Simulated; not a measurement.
Species: the einsteinium ion Es40+. Configuration: [Kr] 4d10 4f13.

All-electron calculation, scalar-relativistic Kohn-Sham, LB94 model potential, spin-polarised, spherical densities, finite nucleus; open shells are filled with parallel spins first (spin-orbit coupling, left out, can overturn this in heavy ions); Fermi nuclear charge, rms radius 5.85 fm (estimated from 0.836 A^(1/3) + 0.57 fm). Program: a radial shooting solver on a logarithmic mesh with Libxc functionals.

Energy parts (Ry):
| part | energy |
|---|---|
| kinetic | 80513.7631 |
| electron-nucleus | -162985.9566 |
| Hartree | 17547.6577 |
(The LB94 potential has no energy functional, so no total or exchange-correlation energy is given.)

Orbitals (lengths in bohr, moments of r in powers of bohr):
orbital,occ.,eigenvalue (Ry),<1/r>
1s up,1,-10355.00,141.0
1s down,1,-10355.00,141.0
2s up,1,-2080.932,33.31
2s down,1,-2080.935,33.31
2p up,3,-1701.577,26.62
2p down,3,-1701.581,26.62
3s up,1,-614.9474,12.20
3s down,1,-614.9302,12.21
3p up,3,-511.2556,10.36
3p down,3,-511.2297,10.36
3d up,5,-431.5565,9.524
3d down,5,-431.5401,9.525
4s up,1,-235.4499,5.416
4s down,1,-235.3120,5.415
4p up,3,-201.1179,4.689
4p down,3,-200.9897,4.688
4d up,5,-170.4283,4.269
4d down,5,-170.3029,4.268
4f up,7,-139.8333,3.973
4f down,6,-139.7088,3.973

The highest occupied level is 4f down at -1900.8 eV. The spin density at the nucleus is -11.02 e/bohr^3 (1s 0.07, 2s 2.17, 3s -32.48, 4s 19.21). Spin moment in Bohr magnetons: 1.

Time and hardware: the calculation behind this took 0.28 s on one thread (processor not recorded).
